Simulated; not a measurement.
Species: the indium ion In4+. Configuration: [Kr] 4d9.

Method: Dirac Kohn-Sham, PBE, spin-unpolarised, spherical densities, finite nucleus; open shells fill j = l - 1/2 first; Fermi nuclear charge, rms radius 4.6156 fm; computed with a radial shooting solver on a logarithmic mesh with Libxc functionals.

Energy parts (Ry):
total: -11758.13805
kinetic: 12354.87099
electron-nucleus: -28373.47500
Hartree: 4577.43197
exchange-correlation: -316.96601

Orbitals (lengths in bohr, moments of r in powers of bohr; <r^-3> diverges for s and p1/2):
[
 {"orbital": "1s1/2", "occ.": "2", "eigenvalue (Ry)": "-2042.140", "<r^-3>": "-", "<r^4>": "3.718e-06", "<1/r>": "51.86"},
 {"orbital": "2s1/2", "occ.": "2", "eigenvalue (Ry)": "-308.7705", "<r^-3>": "-", "<r^4>": "0.0006501", "<1/r>": "12.00"},
 {"orbital": "2p1/2", "occ.": "2", "eigenvalue (Ry)": "-288.1957", "<r^-3>": "-", "<r^4>": "0.0004205", "<1/r>": "11.98"},
 {"orbital": "2p3/2", "occ.": "4", "eigenvalue (Ry)": "-272.6963", "<r^-3>": "4019", "<r^4>": "0.0004910", "<1/r>": "11.19"},
 {"orbital": "3s1/2", "occ.": "2", "eigenvalue (Ry)": "-61.51787", "<r^-3>": "-", "<r^4>": "0.02950", "<1/r>": "4.228"},
 {"orbital": "3p1/2", "occ.": "2", "eigenvalue (Ry)": "-53.21430", "<r^-3>": "-", "<r^4>": "0.02881", "<1/r>": "4.136"},
 {"orbital": "3p3/2", "occ.": "4", "eigenvalue (Ry)": "-50.41368", "<r^-3>": "739.7", "<r^4>": "0.03255", "<1/r>": "3.943"},
 {"orbital": "3d3/2", "occ.": "4", "eigenvalue (Ry)": "-35.72944", "<r^-3>": "115.4", "<r^4>": "0.02832", "<1/r>": "3.786"},
 {"orbital": "3d5/2", "occ.": "6", "eigenvalue (Ry)": "-35.15555", "<r^-3>": "108.0", "<r^4>": "0.02943", "<1/r>": "3.736"},
 {"orbital": "4s1/2", "occ.": "2", "eigenvalue (Ry)": "-12.32639", "<r^-3>": "-", "<r^4>": "0.9629", "<1/r>": "1.651"},
 {"orbital": "4p1/2", "occ.": "2", "eigenvalue (Ry)": "-9.59830", "<r^-3>": "-", "<r^4>": "1.275", "<1/r>": "1.536"},
 {"orbital": "4p3/2", "occ.": "4", "eigenvalue (Ry)": "-9.10057", "<r^-3>": "131.6", "<r^4>": "1.446", "<1/r>": "1.475"},
 {"orbital": "4d3/2", "occ.": "4", "eigenvalue (Ry)": "-4.82436", "<r^-3>": "14.36", "<r^4>": "3.522", "<1/r>": "1.203"},
 {"orbital": "4d5/2", "occ.": "5", "eigenvalue (Ry)": "-4.75462", "<r^-3>": "13.33", "<r^4>": "3.676", "<1/r>": "1.189"},
 {"orbital": "5s1/2", "occ.": "0", "eigenvalue (Ry)": "-3.32672", "<r^-3>": "-", "<r^4>": "33.49", "<1/r>": "0.6263"},
 {"orbital": "5p1/2", "occ.": "0", "eigenvalue (Ry)": "-2.66668", "<r^-3>": "-", "<r^4>": "53.96", "<1/r>": "0.5529"},
 {"orbital": "5p3/2", "occ.": "0", "eigenvalue (Ry)": "-2.59578", "<r^-3>": "18.95", "<r^4>": "59.24", "<1/r>": "0.5379"}
]

The highest occupied level is 4d5/2 at -64.690 eV. For comparison, the ionisation energy in NIST's Atomic Spectra Database is 69 eV (semi-empirical). In exact Kohn-Sham theory the highest level is minus the ionisation energy, but local and semilocal functionals leave it too shallow, through self-interaction and a potential that decays too fast; potentials with the right tail come closer.

Beside tabulated values, note that spin-unpolarised runs miss the spin-polarisation part of the exchange energy of open shells.

Run time: the run behind this needed 0.1 s of wall time on one thread (processor not recorded).
